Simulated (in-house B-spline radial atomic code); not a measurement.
# Binding energies in Bh VIII (Bh7+)

NIST's tabulated ground configuration is [Rn] 5f14; each binding energy is the energy of the ion with one electron taken from that subshell, relaxed, less that of the parent. Level of theory: Dirac-Hartree-Fock, average of configuration, Fermi nucleus of rms radius 5.97332 fm; calculated with a radial B-spline atomic code at the basis-set limit. Energies include first-order Breit, QED and recoil terms.

| subshell | X-ray name | binding energy (eV) | -ε (eV) | relaxation (eV) |
| --- | --- | --- | --- | --- |
| 1s | K | 168934 | 170328.6 | 121.1 |
| 2s | L1 | 33876.3 | 34142.2 | 71.4 |
| 2p1/2 | L2 | 32831.3 | 33111.3 | 78.8 |
| 2p3/2 | L3 | 24548.6 | 24714.4 | 68.5 |
| 3s | M1 | 9105.8 | 9189.5 | 41.0 |
| 3p1/2 | M2 | 8621.9 | 8708.6 | 43.1 |
| 3p3/2 | M3 | 6626.3 | 6684.3 | 37.5 |
| 3d5/2 | M5 | 5534.4 | 5585.3 | 40.2 |
| 4s | N1 | 2635 | 2666.3 | 19.9 |
| 4p1/2 | N2 | 2405 | 2436.5 | 20.3 |
| 4p3/2 | N3 | 1843 | 1865.0 | 17.4 |
| 4d3/2 | N4 | 1487.2 | 1508.0 | 18.0 |
| 4d5/2 | N5 | 1392 | 1410.8 | 17.2 |
| 4f5/2 | N6 | 923 | 941.9 | 18.7 |
| 4f7/2 | N7 | 896.3 | 914.2 | 18.3 |
| 5s | O1 | 728.6 | 739.6 | 8.0 |
| 5p1/2 | O2 | 628.1 | 638.6 | 7.7 |
| 5p3/2 | O3 | 476.3 | 483.2 | 5.9 |
| 5d3/2 | O4 | 328.6 | 334.3 | 5.3 |
| 5d5/2 | O5 | 306.2 | 311.1 | 4.8 |
| 6s | P1 | 196.3 | 198.3 | 1.3 |
| 6p1/2 | P2 | 159.4 | 161.1 | 1.2 |
| 5f5/2 | - | 133.7 | 136.9 | 3.4 |
| 5f7/2 | - | 129.7 | 132.6 | 3.2 |
| 6p3/2 | P3 | 127.7 | 128.5 | 0.7 |

Relaxation = -ε minus the binding energy without Breit, QED and recoil terms.

Emission lines follow as differences of binding energies, with λ = 12398.42 eV·Å / E:

```tsv
line	holes	energy (eV)	wavelength (Å)
K-L3	1s → 2p3/2	144385.8	0.08587
K-L2	1s → 2p1/2	136103.1	0.091096
K-M3	1s → 3p3/2	162308.1	0.076388
L3-M5	2p3/2 → 3d5/2	19014.2	0.65206
L1-M3	2s → 3p3/2	27250.0	0.45499
L3-M1	2p3/2 → 3s	15442.8	0.80286
L2-N4	2p1/2 → 4d3/2	31344.1	0.39556
M5-N7	3d5/2 → 4f7/2	4638.1	2.6732
```

Q: What screening constant σ does Moseley's law, E = (3/4)·13.6057 eV·(Z - σ)², need for K-L3?

A: σ = -11.95.

Moseley's non-relativistic formula needs a falling, then negative, screening constant for heavy elements, because relativity binds the 1s electron more strongly than the formula allows.

Q: What does it cost to remove both a 1s and a 6p3/2 electron?

A: 169080 eV, which is 20.47 eV more than the two single binding energies together.

Q: What does it cost to remove both a 5p3/2 and a 6p1/2 electron?

A: 657.09 eV, which is 21.39 eV more than the two single binding energies together.

Q: What does it cost to remove both a 4f7/2 and a 5d5/2 electron?

A: 1232.5 eV, which is 30.01 eV more than the two single binding energies together.

Time and hardware: 40 timed runs behind this took 1.4 to 1.8 s of wall time each (median 1.5 s), on one thread (processor not recorded).
